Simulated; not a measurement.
**Energy profile**

The step: C₂H₇BClN ([CH3][N]([CH3])[BH][Cl]) → C₂H₆BN ([CH3][N]1[BH][CH2]1) + HCl; bonds formed: B1–C5, Cl2–H6; bonds broken: B1–Cl2, C5–H6 (atoms numbered as in the saddle structure below).

| atom | x (Å) | y (Å) | z (Å) |
| --- | --- | --- | --- |
| B1 | 0.2785 | 0.0145 | -1.1962 |
| Cl2 | 2.5975 | 0.6109 | -0.9893 |
| N3 | -0.3643 | -0.3169 | -0.0593 |
| C4 | -0.7785 | -1.2352 | 0.9481 |
| C5 | -0.1145 | 1.1070 | 0.0190 |
| H6 | 1.1765 | 1.1998 | -0.6993 |
| H7 | 0.3054 | -0.1176 | -2.3666 |
| H8 | -0.0867 | -1.2257 | 1.7978 |
| H9 | -1.7787 | -0.9857 | 1.3135 |
| H10 | -0.8014 | -2.2408 | 0.5281 |
| H11 | 0.5281 | 1.4176 | 0.8482 |
| H12 | -0.9620 | 1.7722 | -0.1441 |

Electronic energies by CCSD(T) at an estimated basis limit (MP2 extrapolated from triple and quadruple zeta, plus CCSD(T) − MP2 in triple zeta), on PBE0-D4/def2-TZVP structures; C2H7BClN, closed shell; no counterpoise correction. Basis: def2-TZVPP and def2-QZVPP; cores frozen in the correlated methods. Extrapolation: Hartree–Fock as exp(−7.88 √X), correlation as X^−2.97.

Question: Give the profile in kJ/mol, counted from the start structure. (An estimate is asked for; the value comes from the calculation.)

Answer: Computed:
```tsv
point	kJ/mol
start structure	0.0
saddle	363.4
end structure	281.0
separated: C2H6BN (linked as [CH3][N]1[BH][CH2]1; B1, N3, C4, C5, H7, H8, H9, H10, H11, H12; singlet) + HCl (Cl2, H6; singlet)	296.5
```

No T1 diagnostic of these runs exceeds 0.014.

For scale, one of the runs: CCSD(T)/def2-TZVPP, 264 basis functions, launched by `dft run in.yaml --threads 8 --pin off --events-out ev --progress --plain --max-ram 19148MiB`. Time: 71 s of wall clock on 8 CPU threads of an Arm Neoverse V2; the host was shared. Peak host memory: 6.6 GiB.
